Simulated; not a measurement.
Computed with an electronic-structure code on PBE0-D4/def2-TZVP structures; ΔE is electronic, products minus reactants. CCSD(T)/CBS is the MP2 limit (def2-TZVPP, def2-QZVPP) plus CCSD(T) − MP2 in def2-TZVPP, frozen cores. This one scheme is used for every species. No spin–orbit coupling; open shells (•) take unrestricted orbitals. Each species was taken in one conformer, which may not be the lowest.

Consider the homolysis of the N–Si bond: `CN([SiH2]O)[SiH2]F` → `C[N][SiH2]F`• + `O[SiH2]`•.

```json
{"species": "`CN([SiH2]O)[SiH2]F`", "HF/CBS(def2) energy (Eh)": "-849.49532"}
{"species": "`C[N][SiH2]F`•", "HF/CBS(def2) energy (Eh)": "-483.75635"}
{"species": "`O[SiH2]`•", "HF/CBS(def2) energy (Eh)": "-365.60153"}
```

Q: Work out ΔE.

A: ΔE = (-483.75635) + (-365.60153) − (-849.49532) = 0.13744 Eh = +86.2 kcal/mol. CCSD(T)/CBS gives +118.0 kcal/mol.

Largest T1 diagnostic among the species: 0.015.

Leaving LDA and LC-ωPBE aside and taking each functional with its dispersion term where it has one, the values, not all of them listed here, spread over 10.7 kcal/mol, from revPBE-D4 to ωB97M-V. LDA lies +17.9 kcal/mol from PBE without D4, its usual overbinding. The D4 term adds +5.1 kcal/mol with B3LYP and +2.8 kcal/mol with PBE0; it sums over pairs of atoms, weighted by their polarisabilities, and B3LYP, whose exchange is more repulsive, gets the larger term.

B3LYP here is the variant with VWN-RPA as its local correlation; programs differ in this.

Wall-clock times of runs on species here (5 to 14 atoms): revPBE-D4/def2-TZVPP single point (3 runs), 1.7 to 5.5 s each on 2 to 4 threads, plus one NVIDIA H100 GPU for one of the runs; PBE0-D4/def2-TZVP vibrational analysis (3 runs), 35 s to 2.9 min each on 2 to 4 threads, plus one NVIDIA H100 GPU for one of the runs. The processor was Arm Neoverse V2 (where recorded). Some hosts and some GPUs were shared, so the times are rough. The program was a development build.
